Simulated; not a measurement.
A set of 12 reactions (redistribution), with CCSD(T)/CBS values in kJ/mol:

```tsv
reaction	ΔE
`[CH3][GeH]([Cl])[CH]=O` + `N[Si](O)(O)F` → `[CH3][GeH]([F])[Cl]` + `N[Si](O)(O)C=O`	88.7
`[OH][SnH]([OH])[Br]` + `CSB(C)O` → `[OH][SnH]([OH])[OH]` + `CSB(C)Br`	107.8
`[NH]=[V]([NH2])([NH2])[OH]` + `C[N](C)[In]([OH])[Cl]` → `C[N](C)[V](=[NH])([NH2])[NH2]` + `[OH][In]([OH])[Cl]`	7.9
`Cl[SiH](Cl)[GeH3]` + `CO[Si](S)(Cl)Cl` → `CO[SiH](Cl)[GeH3]` + `S[Si](Cl)(Cl)Cl`	22.4
`[OH][AlH][SH]` + `[CH3][Al]([OH])[SH]` → `[SH][AlH][SH]` + `[CH3][Al]([OH])[OH]`	-0.3
`C#[C][AlH][CH3]` + `N=[C](O)[GeH2][OH]` → `[CH3][AlH][C](=N)O` + `C#[C][GeH2][OH]`	29.8
`CBNBN` + `FCOC[SiH3]` → `NBOCF` + `CBNC[SiH3]`	-53.3
`[OH][AlH][SiH2][SeH]` + `NCN[SiH3]` → `[OH][AlH][CH2]N[SiH3]` + `N[SiH2][SeH]`	-91.4
`P[SiH2][SeH]` + `[CH3][AlH][SiH3]` → `[CH3][AlH][SiH2][SeH]` + `[SiH3]P`	0.2
`CO[SiH](Cl)I` + `[F][GaH][Cl]` → `CO[SiH](Cl)Cl` + `[F][GaH][I]`	-36.3
`Cl[SiH2][SeH]` + `CSC#[C][AlH2]` → `CSC#C[SeH]` + `[AlH2][SiH2]Cl`	172.9
`B[N](C)[ZnH]` + `C=CN(C)[SiH3]` → `BN([SiH3])C=C` + `C[N](C)[ZnH]`	33.9
```

Isolated molecules relaxed with PBE0-D4/def2-TZVP; ΔE leaves out vibrations. CCSD(T)/CBS adds triple-zeta CCSD(T) − MP2 to the extrapolated MP2 energy (def2 sets, frozen cores). This one scheme is used for every species. Functionals use def2-TZVPP. B3LYP here is the variant with VWN-RPA as its local correlation; programs differ in this. def2 core potentials past Kr. For Br, Ga, Ge, I, In, Se, Sn, V outer-core shells are correlated without core-valence functions, which leaves a few kJ/mol of doubt a bond. Scalar relativity is left out up to krypton. One conformer a species, not always the lowest.

Q: Give the mean, mean absolute and largest difference (level minus CCSD(T)/CBS, kJ/mol) for: PBE-D4, r2SCAN-D4, PBE0-D4, PBE, PBE0, B3LYP, MP2/def2-TZVPP, SCS-MP2/def2-TZVPP, CCSD/def2-TZVPP, CCSD(T)/def2-TZVPP, HF/def2-QZVPP, MP2/def2-QZVPP, SCS-MP2/def2-QZVPP, HF/CBS(def2). (Best estimate.)

A: Computed: 
| level | mean | mean absolute | largest |
| --- | --- | --- | --- |
| PBE-D4 | -0.8 | 5.3 | -25.0 |
| r2SCAN-D4 | 1.1 | 2.8 | 7.3 |
| PBE0-D4 | 0.7 | 4.8 | -17.5 |
| PBE | -0.5 | 5.8 | -25.7 |
| PBE0 | 1.0 | 5.4 | -18.0 |
| B3LYP | 1.0 | 4.7 | 12.4 |
| MP2/def2-TZVPP | -1.2 | 2.2 | -6.7 |
| SCS-MP2/def2-TZVPP | -0.9 | 1.4 | -3.4 |
| CCSD/def2-TZVPP | 0.5 | 2.4 | -6.3 |
| CCSD(T)/def2-TZVPP | -0.3 | 1.6 | -7.3 |
| HF/def2-QZVPP | 4.7 | 6.6 | 26.8 |
| MP2/def2-QZVPP | -1.1 | 2.6 | -10.0 |
| SCS-MP2/def2-QZVPP | -0.8 | 1.5 | -5.7 |
| HF/CBS(def2) | 4.7 | 6.5 | 26.9 |

The largest T1 diagnostic in the set is 0.030, for `[NH]=[V]([NH2])([NH2])[OH]` (customary mark 0.02).

CCSD(T)/CBS is a level of theory with its own doubt, and the functionals carry their triple-zeta basis error, so these figures describe this set and don't rank the functionals.

Wall-clock times of runs on species here (4 to 18 atoms): PBE-D4/def2-TZVPP single point (48 runs), 1 to 13 s each on 2 to 4 threads, plus one NVIDIA H100 GPU for 4 of the runs; r2SCAN-D4/def2-TZVPP single point (48 runs), 1.7 to 25 s each on 2 to 4 threads, plus one NVIDIA H100 GPU for 4 of the runs; PBE0-D4/def2-TZVP relaxation (48 runs), 9 s to 5 min each on 2 to 4 threads, plus one NVIDIA H100 GPU for 6 of the runs; PBE0-D4/def2-TZVP vibrational analysis (32 runs), 40 s to 6.2 min each on 2 to 4 threads, plus one NVIDIA H100 GPU for 2 of the runs. They ran on various AMD EPYC, Arm Neoverse and Intel Xeon processors (where recorded). Some hosts and some GPUs were shared with other jobs. The program was a development build.
